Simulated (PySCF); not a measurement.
C₄H₁₅HfN₂OSi, doublet, at a GFN2-xTB geometry (such geometries of metal compounds can be far from the true shape) (the multiplicity is a formal guess) (core potentials on Hf, Si); DF-BLYP/LANL2DZ (PySCF).

PySCF was given this input:
```python
from pyscf import gto, scf, dft

mol = gto.M(
    atom='''
Hf    0.11216073   -0.24255371   -0.01105502
N     0.15585349   -1.44501627    1.55243199
C    -1.15307816   -1.28228530    2.16944864
C     1.19714286   -1.06983756    2.49190020
H    -1.24079941   -1.91570359    3.06309483
H    -1.33511232   -0.23000189    2.48664360
H    -1.93085087   -1.58137233    1.45771075
H     1.09114227   -0.02522926    2.83916698
H     1.16371090   -1.72188539    3.37544024
H     2.17367022   -1.18254222    2.01720091
N     1.30408760    1.31306995    0.18943139
C     0.45197570    2.33447247    0.78058082
C     1.74492215    1.73559918   -1.13128054
H     1.02684293    3.24894125    0.98133007
H    -0.39152252    2.60771731    0.11563817
H     0.05443441    1.96346615    1.73729749
H     0.89861445    1.98741003   -1.79675482
H     2.37914087    2.63027919   -1.04875822
H     2.34273125    0.93833063   -1.58789854
O    -1.51705104    0.19471300   -0.89935996
Si   -1.52364794    0.00007818   -2.48372417
H    -1.56349528    1.30889784   -3.15300380
H    -2.67996097   -0.80659893   -2.87371357
H    -0.26200143   -0.70070920   -2.90735298
''',
    basis='lanl2dz',
    ecp={'Hf': 'lanl2dz', 'Si': 'lanl2dz'},
    spin=1,
    verbose=4,
)

mf = dft.UKS(mol)
mf.xc = 'blyp'
mf = mf.density_fit(auxbasis='def2-universal-jkfit')
mf.kernel()
```

Output, abridged:

```
PySCF version 2.14.0

[INPUT] verbose = 4
[INPUT] num. atoms = 24
[INPUT] num. electrons = 77
[INPUT] charge = 0
[INPUT] spin (= nelec alpha-beta = 2S) = 1
[INPUT] symmetry False subgroup None
[INPUT] Mole.unit = angstrom
[INPUT] Symbol           X                Y                Z      unit          X                Y                Z       unit  Magmom
[INPUT]  1 Hf     0.112160730000  -0.242553710000  -0.011055020000 AA    0.211953061631  -0.458360082397  -0.020890960102 Bohr   0.0
[INPUT]  2 N      0.155853490000  -1.445016270000   1.552431990000 AA    0.294520411658  -2.730684995841   2.933671288114 Bohr   0.0
[INPUT]  3 C     -1.153078160000  -1.282285300000   2.169448640000 AA   -2.179001922617  -2.423168030556   4.099663770910 Bohr   0.0
[INPUT]  4 C      1.197142860000  -1.069837560000   2.491900200000 AA    2.262272137379  -2.021699986173   4.709008907749 Bohr   0.0
[INPUT]  5 H     -1.240799410000  -1.915703590000   3.063094830000 AA   -2.344771060422  -3.620155120946   5.788410322271 Bohr   0.0
[INPUT]  6 H     -1.335112320000  -0.230001890000   2.486643600000 AA   -2.522996630333  -0.434640580232   4.699075373403 Bohr   0.0
[INPUT]  7 H     -1.930850870000  -1.581372330000   1.457710750000 AA   -3.648779331678  -2.988360604665   2.754674086334 Bohr   0.0
[INPUT]  8 H      1.091142270000  -0.025229260000   2.839166980000 AA    2.061960053236  -0.047676391725   5.365248014108 Bohr   0.0
[INPUT]  9 H      1.163710900000  -1.721885390000   3.375440240000 AA    2.199094889171  -3.253891804990   6.378657603436 Bohr   0.0
[INPUT] 10 H      2.173670220000  -1.182542220000   2.017200910000 AA    4.107641400923  -2.234680926535   3.811957258123 Bohr   0.0
[INPUT] 11 N      1.304087600000   1.313069950000   0.189431390000 AA    2.464368406441   2.481342587896   0.357973446496 Bohr   0.0
[INPUT] 12 C      0.451975700000   2.334472470000   0.780580820000 AA    0.854110287959   4.411513613637   1.475083967888 Bohr   0.0
[INPUT] 13 C      1.744922150000   1.735599180000  -1.131280540000 AA    3.297424972187   3.279807112220  -2.137810390650 Bohr   0.0
[INPUT] 14 H      1.026842930000   3.248941250000   0.981330070000 AA    1.940451910646   6.139609157302   1.854445070100 Bohr   0.0
[INPUT] 15 H     -0.391522520000   2.607717310000   0.115638170000 AA   -0.739870334400   4.927871526188   0.218524470846 Bohr   0.0
[INPUT] 16 H      0.054434410000   1.963466150000   1.737297490000 AA    0.102866126652   3.710413278354   3.283016452994 Bohr   0.0
[INPUT] 17 H      0.898614450000   1.987410030000  -1.796754820000 AA    1.698135202077   3.755660653914  -3.395374522792 Bohr   0.0
[INPUT] 18 H      2.379140870000   2.630279190000  -1.048758220000 AA    4.495924656059   4.970507300243  -1.981865806686 Bohr   0.0
[INPUT] 19 H      2.342731250000   0.938330630000  -1.587898540000 AA    4.427120445960   1.773187904991  -3.000693354197 Bohr   0.0
[INPUT] 20 O     -1.517051040000   0.194713000000  -0.899359960000 AA   -2.866810982587   0.367954242892  -1.699544011800 Bohr   0.0
[INPUT] 21 Si    -1.523647940000   0.000078180000  -2.483724170000 AA   -2.879277316858   0.000147738788  -4.693558450263 Bohr   0.0
[INPUT] 22 H     -1.563495280000   1.308897840000  -3.153003800000 AA   -2.954577876250   2.473458442635  -5.958313651713 Bohr   0.0
[INPUT] 23 H     -2.679960970000  -0.806598930000  -2.873713570000 AA   -5.064392257824  -1.524251070067  -5.430531607746 Bohr   0.0
[INPUT] 24 H     -0.262001430000  -0.700709200000  -2.907352980000 AA   -0.495110946944  -1.324148480963  -5.494100879638 Bohr   0.0

nuclear repulsion = 514.427049821136
number of shells = 76
number of NR pGTOs = 285
number of NR cGTOs = 123
basis = lanl2dz
ecp = {'Hf': 'lanl2dz', 'Si': 'lanl2dz'}

******** <class 'pyscf.df.df_jk.DFUKS'> ********
method = DFUKS
initial guess = minao
damping factor = 0
level_shift factor = 0
DIIS = <class 'pyscf.scf.diis.CDIIS'>
diis_start_cycle = 1
diis_space = 8
diis_damp = 0
SCF conv_tol = 1e-09
SCF conv_tol_grad = None
SCF max_cycles = 50
direct_scf = False
number electrons alpha = 39  beta = 38
XC library pyscf.dft.libxc version 7.1.2
    S. Lehtola, C. Steigemann, M. J. T. Oliveira, and M. A. L. Marques,  SoftwareX 7, 1–5 (2018)
XC functionals = blyp
    A. D. Becke,  Phys. Rev. A 38, 3098 (1988)
    C. Lee, W. Yang, and R. G. Parr,  Phys. Rev. B 37, 785 (1988)
    B. Miehlich, A. Savin, H. Stoll, and H. Preuss,  Chem. Phys. Lett. 157, 200 (1989)
radial grids:
    Treutler-Ahlrichs [JCP 102, 346 (1995); DOI:10.1063/1.469408] (M4) radial grids

becke partition: Becke, JCP 88, 2547 (1988); DOI:10.1063/1.454033
pruning grids: <function nwchem_prune>
grids dens level: 3
symmetrized grids: False
atomic radii adjust function: <function treutler_atomic_radii_adjust>
small_rho_cutoff = 0
Set gradient conv threshold to 3.16228e-05
tot grids = 288456
init E= -398.825114164958

cycle= 1 E= -397.282687620039  delta_E= 1.54  |g|= 1.45  |ddm|= 5.25

cycle= 2 E= -385.683735096617  delta_E= 11.6  |g|= 3.83  |ddm|= 7.07

cycle= 3 E= -398.530409738836  delta_E= -12.8  |g|= 0.439  |ddm|= 5.49
cycle= 4 E= -398.61306813507  delta_E= -0.0827  |g|= 0.377  |ddm|= 1.75
cycle= 5 E= -398.690494420705  delta_E= -0.0774  |g|= 0.164  |ddm|= 0.547
cycle= 6 E= -398.703262888876  delta_E= -0.0128  |g|= 0.0703  |ddm|= 0.216
cycle= 7 E= -398.7051500492  delta_E= -0.00189  |g|= 0.0261  |ddm|= 0.0763
cycle= 8 E= -398.705457976281  delta_E= -0.000308  |g|= 0.01  |ddm|= 0.034
cycle= 9 E= -398.7054984816  delta_E= -4.05e-05  |g|= 0.00661  |ddm|= 0.0179
cycle= 10 E= -398.705519634719  delta_E= -2.12e-05  |g|= 0.00183  |ddm|= 0.00895
cycle= 11 E= -398.705521471285  delta_E= -1.84e-06  |g|= 0.00041  |ddm|= 0.00342
cycle= 12 E= -398.705521597048  delta_E= -1.26e-07  |g|= 6.89e-05  |ddm|= 0.00101
cycle= 13 E= -398.705521600498  delta_E= -3.45e-09  |g|= 3.58e-05  |ddm|= 0.000192
cycle= 14 E= -398.705521601205  delta_E= -7.07e-10  |g|= 1.47e-05  |ddm|= 7.09e-05
Extra cycle  E= -398.705521601056  delta_E= 1.48e-10  |g|= 2.27e-05  |ddm|= 5.43e-05
converged SCF energy = -398.705521601056  <S^2> = 0.75153917  2S+1 = 2.0015386
```
